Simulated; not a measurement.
C2H9GeN (`C[CH2][GeH2][NH2]`). Charge 0, multiplicity 1.

```json
{"atom": "C1", "x (Å)": "-1.573", "y (Å)": "0.550", "z (Å)": "-0.097"}
{"atom": "C2", "x (Å)": "-0.458", "y (Å)": "0.406", "z (Å)": "0.929"}
{"atom": "Ge3", "x (Å)": "1.301", "y (Å)": "0.106", "z (Å)": "0.106"}
{"atom": "N4", "x (Å)": "1.371", "y (Å)": "-1.363", "z (Å)": "-1.009"}
{"atom": "H5", "x (Å)": "-1.654", "y (Å)": "-0.341", "z (Å)": "-0.725"}
{"atom": "H6", "x (Å)": "-1.399", "y (Å)": "1.402", "z (Å)": "-0.761"}
{"atom": "H7", "x (Å)": "-2.545", "y (Å)": "0.701", "z (Å)": "0.379"}
{"atom": "H8", "x (Å)": "-0.658", "y (Å)": "-0.432", "z (Å)": "1.604"}
{"atom": "H9", "x (Å)": "-0.386", "y (Å)": "1.300", "z (Å)": "1.556"}
{"atom": "H10", "x (Å)": "1.669", "y (Å)": "1.316", "z (Å)": "-0.777"}
{"atom": "H11", "x (Å)": "2.368", "y (Å)": "-0.119", "z (Å)": "1.194"}
{"atom": "H12", "x (Å)": "1.158", "y (Å)": "-2.243", "z (Å)": "-0.560"}
{"atom": "H13", "x (Å)": "0.803", "y (Å)": "-1.282", "z (Å)": "-1.841"}
```

**Question.** List the harmonic frequencies (cm⁻¹, unscaled) at PBE0-D4/def2-TZVP. (Estimate.)

**Answer.** Computed: 72, 154, 158, 221, 267, 455, 533, 571, 645, 683, 721, 795, 858, 927, 973, 984, 1056, 1246, 1260, 1405, 1451, 1492, 1498, 1581, 2135, 2141, 3038, 3051, 3090, 3105, 3115, 3559, 3654.

**Question.** Is this a minimum?

**Answer.** Yes, all 33 modes are real.

**Question.** Give the ideal-gas thermochemistry at 298.15 K and 1 bar (rigid rotor, harmonic oscillator; point group C1, symmetry number 1).

**Answer.** Zero-point energy 280.5 kJ/mol; H(298) − E = 302.0 kJ/mol; entropy 347.6 J/(mol·K), of which translation 168.5, rotation 109.5, vibration 69.6; G(298) − E = 198.3 kJ/mol. Modes under 100 cm⁻¹ are hindered rotations or soft bends, so the harmonic entropy is rough.

Wall times of runs on this molecule (13 atoms): PBE0-D4/def2-TZVP relaxation, 30 s; PBE0-D4/def2-TZVP vibrational analysis, 3.6 min. They ran on 4 threads of Arm Neoverse V1. The hosts were shared, and the program was a development build.
